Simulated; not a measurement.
Species: the americium ion Am50+. Configuration: [Kr] 4d9 (the NIST ground configuration). Method: Dirac Kohn-Sham, PBE, spin-unpolarised, spherical densities, point nucleus; open shells are shared between the two j in proportion to 2j + 1; computed with a radial shooting solver on a logarithmic mesh with Libxc functionals.

Normalised radial functions P(r) = r R(r) (large component), r in bohr:

```
   r/bohr * 3d3/2, o 4p3/2 (the largest magnitude, 2.85, reaches the edge; | marks zero, & curves that meet)
0.0009653                             &
 0.001088                             &
 0.001227                             &
 0.001373                             &
 0.001547                             &
 0.001745                             &
 0.001967                             &
 0.002218                             &
 0.002501                             &
  0.00282                             &
 0.003179                             *o
 0.003585                             *o
 0.004042                             *o
 0.004557                             *o
 0.005138                             *o
 0.005793                             * o
 0.006531                             * o
 0.007364                             * o
 0.008303                             *  o
 0.009287                             *  o
  0.01047                             |*  o
  0.01181                             |*  o
  0.01331                             |*   o
  0.01501                             |*    o
  0.01692                             | *    o
  0.01908                             |  *   o
  0.02151                             |  *    o
  0.02426                             |   *    o
  0.02735                             |    *   o
  0.03083                             |      * o
  0.03477                             |       *o
   0.0392                             |       o *
   0.0442                             |     o      *
  0.04983                             |   o          *
  0.05618                             | o               *
  0.06284                            o|                   *
  0.07085                         o   |                     *
  0.07989                     o       |                        *
  0.09007                   o         |                         *
   0.1016                 o           |                          *
   0.1145                o            |                          *
   0.1291                  o          |                         *
   0.1456                     o       |                       *
   0.1641                          o  |                    *
   0.1851                             |  o             *
   0.2086                             |        o   *
   0.2352                             |         *    o
   0.2652                             |      *           o
   0.2991                             |   *               o
   0.3372                             | *                o
   0.3802                             |*               o
   0.4252                             |*           o
   0.4794                             *        o
   0.5406                             *     o
   0.6095                             *  o
   0.6872                             *o
   0.7748                             *o
   0.8736                             &
    0.985                             &
```

3d3/2: eigenvalue -6454.4 eV, 0 radial nodes, <r> = 0.128 bohr, 90 % of the charge inside 0.198 bohr. 4p3/2: eigenvalue -3233.0 eV, 2 radial nodes at r = 0.0606, 0.175 bohr, <r> = 0.309 bohr, 90 % of the charge inside 0.442 bohr.

Cost: the run behind this took 0.11 s of wall time on one thread (processor not recorded).
